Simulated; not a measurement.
Bi IV, configuration [Kr] 4d10 4f14 5s2 5p5.75 5d10 6s2 6p0.25 (fractional occupations, a model configuration). Calculated with a radial shooting solver on a logarithmic mesh with Libxc functionals: scalar-relativistic Kohn-Sham, PW91, spin-polarised, spherical densities, point nucleus; open shells are filled with parallel spins first (spin-orbit coupling, left out, can overturn this in heavy ions).

Unscreened Slater integrals over Kohn-Sham orbitals (eV). They are taken over the spin-up orbitals.

| integral | value |
|---|---|
| F0(6p,6p) | 9.9578 |
| F2(6p,6p) | 5.4744 |
| F0(6p,6s) | 10.876 |
| G1(6p,6s) | 6.8301 |
| F0(6p,5d) | 12.117 |
| F2(6p,5d) | 4.0433 |
| G1(6p,5d) | 1.5359 |
| G3(6p,5d) | 1.3422 |
| F0(6p,5p) | 12.478 |
| F2(6p,5p) | 3.1676 |
| G0(6p,5p) | 0.55738 |
| G2(6p,5p) | 0.76024 |
| F0(6s,6s) | 12.257 |
| F0(6s,5d) | 14.392 |
| G2(6s,5d) | 3.0130 |
| F0(6s,5p) | 14.987 |
| G1(6s,5p) | 1.2277 |
| F0(5d,5d) | 20.284 |
| F2(5d,5d) | 10.662 |
| F4(5d,5d) | 7.1483 |
| F0(5d,5p) | 22.523 |
| F2(5d,5p) | 11.468 |
| G1(5d,5p) | 14.032 |
| G3(5d,5p) | 8.7569 |
| F0(5p,5p) | 25.876 |
| F2(5p,5p) | 13.971 |

Derived for the open shells (J is the average intra-shell exchange parameter used in DFT+U). 5p: J = F2/5 = 2.794 eV. 6p: J = F2/5 = 1.095 eV.

Cost: the run behind this took 0.44 s on one thread (processor not recorded).
